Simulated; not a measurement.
Relaxation of PbH3 (start shape: T-shaped). Method: frozen-core CCSD(T)/def2-TZVP with def2 ECPs, unrestricted.

Input:
```yaml
crystal:
  periodic: [false, false, false]
  atoms:
    - { symbol: Pb, position_ang: [-0.4666, 0.0, 0.0] }
    - { symbol: H, position_ang: [-0.4666, 0.0, 1.8665] }
    - { symbol: H, position_ang: [-0.4666, 0.0, -1.8665] }
    - { symbol: H, position_ang: [1.3999, 0.0, 0.0] }
basis:
  gaussian: { orbitals: def2-TZVP }
correlation:
  method: ccsd_t
scf:
  omitted_lower_state_checks: [cluster_reference, increment]
magnetization:
  spin_polarized: true
  initial_magnetization: 1
relax:
  f_tol: 0.004
  max_steps: 150
  escape_saddle: false
```

Output:

```
[...]
integrals: 0.06 GiB planned
690 factors; integrals over basis functions are off by at most 8.1e-4 eV
mean field: 0.14 GiB planned
mean field -5263.80734279 eV, -193.4413519107 hartree, gradient 1.8e-6 eV, S^2 0.845168; 0 other end points of the search recorded, 0 dependent functions left out
4 core orbitals not correlated
reference -5263.80734279 eV, -193.4413519107 hartree; 9, 8 occupied and 55, 56 virtual orbitals, 690 factors
densities: 0.40 GiB planned
second order -10.96665751 eV of doubles, -0.00000000 eV of singles
coupled cluster: 0.30 GiB planned
cycle   1  -10.38312977 eV  change    5.8e-1 eV  update   9.1e-2  0.42 s
cycle   2  -10.76958198 eV  change   -3.9e-1 eV  update   3.4e-2  0.44 s
cycle   3  -10.84462140 eV  change   -7.5e-2 eV  update   2.0e-2  0.44 s
cycle   4  -10.83929645 eV  change    5.3e-3 eV  update   6.4e-3  0.45 s
cycle   5  -10.84513315 eV  change   -5.8e-3 eV  update   2.2e-3  0.38 s
cycle   6  -10.84561590 eV  change   -4.8e-4 eV  update   7.1e-4  0.30 s
cycle   7  -10.84540438 eV  change    2.1e-4 eV  update   2.8e-4  0.32 s
cycle   8  -10.84551152 eV  change   -1.1e-4 eV  update   1.3e-4  0.41 s
cycle   9  -10.84545787 eV  change    5.4e-5 eV  update   6.0e-5  0.41 s
cycle  10  -10.84543169 eV  change    2.6e-5 eV  update   1.9e-5  0.45 s
cycle  11  -10.84544058 eV  change   -8.9e-6 eV  update   5.9e-6  0.51 s
cycle  12  -10.84543686 eV  change    3.7e-6 eV  update   1.9e-6  0.44 s
cycle  13  -10.84543726 eV  change   -4.0e-7 eV  update   7.3e-7  0.33 s
cycle  14  -10.84543659 eV  change    6.7e-7 eV  update   2.8e-7  0.32 s
perturbative tasks: 0 of 31360
perturbative tasks: 1568 of 31360
perturbative tasks: 3136 of 31360
perturbative tasks: 4704 of 31360
perturbative tasks: 6272 of 31360
perturbative tasks: 7840 of 31360
perturbative tasks: 9408 of 31360
perturbative tasks: 10976 of 31360
perturbative tasks: 12544 of 31360
perturbative tasks: 14112 of 31360
perturbative tasks: 15680 of 31360
perturbative tasks: 17248 of 31360
perturbative tasks: 18816 of 31360
perturbative tasks: 20384 of 31360
perturbative tasks: 21952 of 31360
perturbative tasks: 23520 of 31360
perturbative tasks: 25088 of 31360
perturbative tasks: 26656 of 31360
perturbative tasks: 28224 of 31360
perturbative tasks: 29792 of 31360
perturbative correction -0.24289907 eV, -0.0089263761 hartree
the calculation of the forces begins
relax step   4: F+E_penalty+E_count = -5274.89567844 eV  Δ(F+E_penalty+E_count) = -1.691e-4 eV  max|allowed force component| = 4.809e-3 eV/Å  Δτ_max = 0.0063 Å  (36 SCF iters, accepted)
these checks for a lower state are left out or cut short: starts, cluster_reference, orbital_swaps, neighbouring_geometries, increment
integrals: 0.06 GiB planned
690 factors; integrals over basis functions are off by at most 8.2e-4 eV
mean field: 0.14 GiB planned
mean field evaluation 64: about -5263.8075 eV, gradient 6.1e-2 eV
mean field -5263.80760519 eV, -193.4413615539 hartree, gradient 1.3e-6 eV, S^2 0.845226; 0 other end points of the search recorded, 0 dependent functions left out
4 core orbitals not correlated
reference -5263.80760519 eV, -193.4413615539 hartree; 9, 8 occupied and 55, 56 virtual orbitals, 690 factors
densities: 0.40 GiB planned
second order -10.96629306 eV of doubles, -0.00000000 eV of singles
coupled cluster: 0.30 GiB planned
cycle   1  -10.38282387 eV  change    5.8e-1 eV  update   9.1e-2  0.38 s
cycle   2  -10.76927617 eV  change   -3.9e-1 eV  update   3.4e-2  0.31 s
cycle   3  -10.84434128 eV  change   -7.5e-2 eV  update   2.0e-2  0.31 s
cycle   4  -10.83903199 eV  change    5.3e-3 eV  update   6.4e-3  0.32 s
cycle   5  -10.84487985 eV  change   -5.8e-3 eV  update   2.2e-3  0.42 s
cycle   6  -10.84536360 eV  change   -4.8e-4 eV  update   7.1e-4  0.41 s
cycle   7  -10.84515305 eV  change    2.1e-4 eV  update   2.7e-4  0.35 s
cycle   8  -10.84526005 eV  change   -1.1e-4 eV  update   1.3e-4  0.32 s
cycle   9  -10.84520682 eV  change    5.3e-5 eV  update   6.0e-5  0.27 s
cycle  10  -10.84518078 eV  change    2.6e-5 eV  update   1.9e-5  0.30 s
cycle  11  -10.84518944 eV  change   -8.7e-6 eV  update   5.9e-6  0.32 s
cycle  12  -10.84518595 eV  change    3.5e-6 eV  update   1.9e-6  0.32 s
cycle  13  -10.84518624 eV  change   -2.8e-7 eV  update   7.3e-7  0.37 s
cycle  14  -10.84518560 eV  change    6.3e-7 eV  update   2.8e-7  0.33 s
perturbative tasks: 0 of 31360
perturbative tasks: 1568 of 31360
perturbative tasks: 3136 of 31360
perturbative tasks: 4704 of 31360
perturbative tasks: 6272 of 31360
perturbative tasks: 7840 of 31360
perturbative tasks: 9408 of 31360
perturbative tasks: 10976 of 31360
perturbative tasks: 12544 of 31360
perturbative tasks: 14112 of 31360
perturbative tasks: 15680 of 31360
perturbative tasks: 17248 of 31360
perturbative tasks: 18816 of 31360
perturbative tasks: 20384 of 31360
perturbative tasks: 21952 of 31360
perturbative tasks: 23520 of 31360
perturbative tasks: 25088 of 31360
perturbative tasks: 26656 of 31360
perturbative tasks: 28224 of 31360
perturbative tasks: 29792 of 31360
perturbative correction -0.24289560 eV, -0.0089262488 hartree
the calculation of the forces begins
relax step   5: F+E_penalty+E_count = -5274.89568640 eV  Δ(F+E_penalty+E_count) = -7.955e-6 eV  max|allowed force component| = 3.789e-4 eV/Å  Δτ_max = 0.0018 Å  (36 SCF iters, accepted)
these checks for a lower state are left out or cut short: cluster_reference, increment
integrals: 0.06 GiB planned
690 factors; integrals over basis functions are off by at most 8.2e-4 eV
mean field: 0.14 GiB planned
mean field evaluation 96: about -5262.8116 eV, gradient 3.1e-2 eV
mean field -5263.80760519 eV, -193.4413615539 hartree, gradient 1.3e-6 eV, S^2 0.845226; 5 other end points of the search recorded, 0 dependent functions left out
4 core orbitals not correlated
reference -5263.80760519 eV, -193.4413615539 hartree; 9, 8 occupied and 55, 56 virtual orbitals, 690 factors
densities: 0.40 GiB planned
second order -10.96629306 eV of doubles, -0.00000000 eV of singles
coupled cluster: 0.30 GiB planned
cycle   1  -10.38282387 eV  change    5.8e-1 eV  update   9.1e-2  0.34 s
cycle   2  -10.76927617 eV  change   -3.9e-1 eV  update   3.4e-2  0.33 s
cycle   3  -10.84434128 eV  change   -7.5e-2 eV  update   2.0e-2  0.41 s
cycle   4  -10.83903199 eV  change    5.3e-3 eV  update   6.4e-3  0.44 s
cycle   5  -10.84487985 eV  change   -5.8e-3 eV  update   2.2e-3  0.35 s
cycle   6  -10.84536360 eV  change   -4.8e-4 eV  update   7.1e-4  0.35 s
cycle   7  -10.84515305 eV  change    2.1e-4 eV  update   2.7e-4  0.41 s
cycle   8  -10.84526005 eV  change   -1.1e-4 eV  update   1.3e-4  0.39 s
cycle   9  -10.84520682 eV  change    5.3e-5 eV  update   6.0e-5  0.36 s
cycle  10  -10.84518077 eV  change    2.6e-5 eV  update   1.9e-5  0.35 s
cycle  11  -10.84518944 eV  change   -8.7e-6 eV  update   5.9e-6  0.38 s
cycle  12  -10.84518595 eV  change    3.5e-6 eV  update   1.9e-6  0.43 s
cycle  13  -10.84518624 eV  change   -2.9e-7 eV  update   7.3e-7  0.45 s
cycle  14  -10.84518559 eV  change    6.5e-7 eV  update   2.8e-7  0.44 s
perturbative tasks: 0 of 31360
perturbative tasks: 1568 of 31360
perturbative tasks: 3136 of 31360
perturbative tasks: 4704 of 31360
perturbative tasks: 6272 of 31360
perturbative tasks: 7840 of 31360
perturbative tasks: 9408 of 31360
perturbative tasks: 10976 of 31360
perturbative tasks: 12544 of 31360
perturbative tasks: 14112 of 31360
perturbative tasks: 15680 of 31360
perturbative tasks: 17248 of 31360
perturbative tasks: 18816 of 31360
perturbative tasks: 20384 of 31360
perturbative tasks: 21952 of 31360
perturbative tasks: 23520 of 31360
perturbative tasks: 25088 of 31360
perturbative tasks: 26656 of 31360
perturbative tasks: 28224 of 31360
perturbative tasks: 29792 of 31360
perturbative correction -0.24289560 eV, -0.0089262488 hartree
the calculation of the forces begins
Total energy: -5274.89568639 eV, -193.8488410221 hartree
Atom 0 at    -0.436282    -0.000000     0.000000 Å, force     0.000154     0.000000     0.000000 eV/Å
Atom 1 at    -0.477643     0.000000     2.004831 Å, force     0.000113    -0.000000     0.000069 eV/Å
Atom 2 at    -0.477643     0.000000    -2.004831 Å, force     0.000113     0.000000    -0.000069 eV/Å
Atom 3 at     1.391668     0.000000     0.000000 Å, force    -0.000379     0.000000    -0.000000 eV/Å
Dipole moment:    -0.180098    -0.000000    -0.000000 e Å
Checks for a lower state left out: cluster_reference, increment
```

Vibrations at the relaxed geometry, end of the output:

```
perturbative tasks: 20384 of 31360
perturbative tasks: 21952 of 31360
perturbative tasks: 23520 of 31360
perturbative tasks: 25088 of 31360
perturbative tasks: 26656 of 31360
perturbative tasks: 28224 of 31360
perturbative tasks: 29792 of 31360
perturbative correction -0.24284255 eV, -0.0089242993 hartree
the calculation of the forces begins
WARN: phonons: modes at or below zero, which the zero-point energy, F, S and C_V leave out: 1, the lowest at -1100.72 cm⁻¹ …
Total energy: -5274.89568683 eV, -193.8488410381 hartree
Atom 0 at    -0.436282     0.000000     0.000000 Å, force     0.000154    -0.000000     0.000000 eV/Å
Atom 1 at    -0.477643     0.000000     2.004831 Å, force     0.000113    -0.000000     0.000065 eV/Å
Atom 2 at    -0.477643     0.000000    -2.004831 Å, force     0.000113    -0.000000    -0.000065 eV/Å
Atom 3 at     1.391668     0.000000     0.000000 Å, force    -0.000379     0.000000    -0.000000 eV/Å
Dipole moment:    -0.180098    -0.000000    -0.000000 e Å
Vibrations: -1100.72 398.87 612.92 674.02 1213.40 1670.14 cm⁻¹, zero-point energy 0.283264 eV
Checks for a lower state left out: cluster_reference, increment
```

Outcome: the intended bonds are there, in a shape that is T-shaped; first-order saddle, 1101i cm⁻¹. Frozen orbitals beyond the core potentials: 4. Spin–orbit coupling is left out, which matters for heavy atoms. The symmetry of the start probably held the run here. Following the imaginary mode down leads 1.43 eV lower, to a minimum (same bonds, pyramidal, angles summing to 327°; C3v). <S²> of the reference = 0.85 at the T-shaped saddle and 0.76 at the pyramidal minimum. Bonds are judged by distance (1.2 times the sum of covalent radii, 1.32 for bridging hydrogen, 1.5 where pieces are held stiffly; atoms across a flat four-ring of two O, N, S or halogen bridges, and doubly bridged s-block atoms, are not joined).
